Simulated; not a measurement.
All-electron atom: Pa27+ in [Kr] 4d10 4f14 5s2 5p2.

Calculated with a radial shooting solver on a logarithmic mesh with Libxc functionals: scalar-relativistic Kohn-Sham, r2SCAN, spin-polarised, spherical densities, finite nucleus; open shells are filled with parallel spins first (spin-orbit coupling, left out, can overturn this in heavy ions); meta-GGA in the generalised Kohn-Sham scheme; Fermi nuclear charge, rms radius 5.6995 fm.

Energy parts (hartree):
| part | energy |
|---|---|
| total | -26888.9481 |
| kinetic | 31492.5330 |
| electron-nucleus | -66224.3791 |
| Hartree | 8278.3449 |
| exchange-correlation | -435.4469 |

Orbitals (lengths in bohr, moments of r in powers of bohr):
orbital,occ.,eigenvalue (hartree),<1/r>
1s up,1,-4180.260,120.2
1s down,1,-4180.222,120.2
2s up,1,-801.2691,28.36
2s down,1,-801.2605,28.36
2p up,3,-672.8844,23.83
2p down,3,-672.8620,23.83
3s up,1,-221.3134,10.49
3s down,1,-221.3006,10.49
3p up,3,-185.4066,9.205
3p down,3,-185.3899,9.204
3d up,5,-153.6527,8.543
3d down,5,-153.6340,8.543
4s up,1,-74.88207,4.589
4s down,1,-74.84626,4.588
4p up,3,-63.00761,4.066
4p down,3,-62.97294,4.066
4d up,5,-50.82031,3.688
4d down,5,-50.77947,3.690
4f up,7,-37.90655,3.367
4f down,7,-37.86090,3.371
5s up,1,-33.99585,2.228
5s down,1,-33.69824,2.242
5p up,2,-29.76906,2.010
5p down,0,-29.46137,2.013

The highest occupied level is 5p up at -810.06 eV. For comparison, the ionisation energy in NIST's Atomic Spectra Database is 880 eV (theoretical). In exact Kohn-Sham theory the highest level is minus the ionisation energy, but local and semilocal functionals leave it too shallow, through self-interaction and a potential that decays too fast; potentials with the right tail come closer.

The calculation behind this took 0.25 s of wall time on one thread (processor not recorded).
